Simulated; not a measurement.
Pu XLIV, configuration [Ar] 3d10 4s2 4p5 4d10 4f5 5s1 (not the ground configuration).

All-electron calculation, scalar-relativistic Kohn-Sham, r2SCAN, spin-polarised, spherical densities, finite nucleus; open shells are filled with parallel spins first (spin-orbit coupling, left out, can overturn this in heavy ions); meta-GGA in the generalised Kohn-Sham scheme; Fermi nuclear charge, rms radius 5.8948 fm. Program: a radial shooting solver on a logarithmic mesh with Libxc functionals.

Energy parts (hartree):
total: -28390.5907
kinetic: 33851.7655
electron-nucleus: -68655.9735
Hartree: 6828.5677
exchange-correlation: -414.9503

Orbitals (lengths in bohr, moments of r in powers of bohr):
1s up: occ. 1; eigenvalue (hartree) -4562.929; <r> 0.01322
1s down: occ. 1; eigenvalue (hartree) -4562.832; <r> 0.01322
2s up: occ. 1; eigenvalue (hartree) -916.4291; <r> 0.05547
2s down: occ. 1; eigenvalue (hartree) -916.3923; <r> 0.05547
2p up: occ. 3; eigenvalue (hartree) -767.8167; <r> 0.05198
2p down: occ. 3; eigenvalue (hartree) -767.7505; <r> 0.05198
3s up: occ. 1; eigenvalue (hartree) -282.9861; <r> 0.1425
3s down: occ. 1; eigenvalue (hartree) -282.5191; <r> 0.1424
3p up: occ. 3; eigenvalue (hartree) -241.6648; <r> 0.1469
3p down: occ. 3; eigenvalue (hartree) -241.1639; <r> 0.1468
3d up: occ. 5; eigenvalue (hartree) -207.1379; <r> 0.1337
3d down: occ. 5; eigenvalue (hartree) -206.7359; <r> 0.1335
4s up: occ. 1; eigenvalue (hartree) -117.2695; <r> 0.2962
4s down: occ. 1; eigenvalue (hartree) -116.5146; <r> 0.2968
4p up: occ. 3; eigenvalue (hartree) -102.8526; <r> 0.3144
4p down: occ. 2; eigenvalue (hartree) -102.1486; <r> 0.3150
4d up: occ. 5; eigenvalue (hartree) -89.26228; <r> 0.3171
4d down: occ. 5; eigenvalue (hartree) -88.54865; <r> 0.3178
4f up: occ. 5; eigenvalue (hartree) -76.20798; <r> 0.2959
4f down: occ. 0; eigenvalue (hartree) -75.40155; <r> 0.2966
5s up: occ. 1; eigenvalue (hartree) -62.28314; <r> 0.5318
5s down: occ. 0; eigenvalue (hartree) -61.62972; <r> 0.5331

The highest occupied level is 5s up at -1694.8 eV. The configuration is held as typed, so some empty levels lie below it. The density falls to 0.001 e/bohr^3 at r = 1.10 bohr.

Run time: the calculation behind this took 0.19 s on one thread (processor not recorded).
